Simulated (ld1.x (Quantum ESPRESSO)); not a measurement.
## Sb PAW: all-electron and pseudo phase curves

- Element: antimony
- Generator: ld1.x (Quantum ESPRESSO) 7.5
- Type: PAW
- Functional: LDA (PZ)
- Relativity: fully relativistic
- Frozen core: [Kr]
- Valence charge: 15
- Reference configuration: 4d10 5s1.5 5p3.5
- Partial waves: 5s (bound): rcut 1.40, rcutus 1.80 bohr; 5s channel at 2.3 Ry: rcut 1.40, rcutus 1.80 bohr; 5p (bound): rcut 1.70, rcutus 2.30 bohr; 5p channel at 0.3 Ry: rcut 1.70, rcutus 2.30 bohr; 4d (bound): rcut 0.90, rcutus 1.05 bohr; 4d channel at -1.5 Ry: rcut 0.90, rcutus 1.05 bohr
- Local potential: all-electron potential smoothed inside 1.25 bohr (lloc = -2)
- Core correction: Bessel-smoothed model core inside 0.95 bohr
- Augmentation charge: PSQ, inside the norm-conserving radii

Open shells are filled in proportion to 2j + 1 (rel_dist='average').

The phase is arctan(r·u′/u) with u = r·R(r), unwrapped; energies in Ry, scanned from -5 to 5 Ry. A pole is an energy at which the radial function vanishes at the test radius. The pseudo phase is shifted by a multiple of π to meet the all-electron one at the reference energy, and phase errors are pseudo minus all-electron; the curves can meet again beyond the range given. Levels narrower than the energy grid can be missing from the lists of poles.

Question: For each channel, where are the poles, and over which energies does the pseudopotential scatter like the atom?

Answer:

```csv
channel,radius (bohr),reference energy (Ry),"poles, all-electron","poles, pseudo",unbroken range about the reference energy with phases within 0.05 rad,phase error 1 Ry above the reference energy (rad)
s,2.49,-0.99,0.48,0.48,the whole range,+0.000
p1/2,2.49,-0.42,1.69,"1.68, 4.60",below 3.7,-0.000
p3/2,2.49,-0.37,1.94,"1.93, 4.19",below 3.5,-0.000
d3/2,2.49,-2.57,"-2.50, 4.27","-2.50, 4.24",the whole range,-0.000
d5/2,2.49,-2.48,"-2.41, 4.33","-2.41, 4.33",the whole range,-0.000
```

The ghost test of this file was not conclusive.

Phases in the p3/2 channel:

| E (Ry) | all-electron | pseudo |
| --- | --- | --- |
| -5.00 | 1.371 | 1.370 |
| -4.48 | 1.357 | 1.356 |
| -3.96 | 1.338 | 1.337 |
| -3.44 | 1.315 | 1.314 |
| -2.92 | 1.282 | 1.282 |
| -2.40 | 1.235 | 1.235 |
| -1.88 | 1.160 | 1.159 |
| -1.36 | 1.016 | 1.016 |
| -0.84 | 0.659 | 0.659 |
| -0.32 | -0.317 | -0.317 |
| 0.20 | -1.091 | -1.091 |
| 0.72 | -1.358 | -1.358 |
| 1.24 | -1.479 | -1.479 |
| 1.76 | -1.552 | -1.552 |
| 2.28 | -1.604 | -1.606 |
| 2.80 | -1.649 | -1.655 |
| 3.32 | -1.692 | -1.716 |
| 3.84 | -1.741 | -1.962 |
| 4.36 | -1.804 | -4.793 |
| 4.88 | -1.900 | -4.901 |

The run behind this needed 1.7 s (wall time) on one thread (processor not recorded).
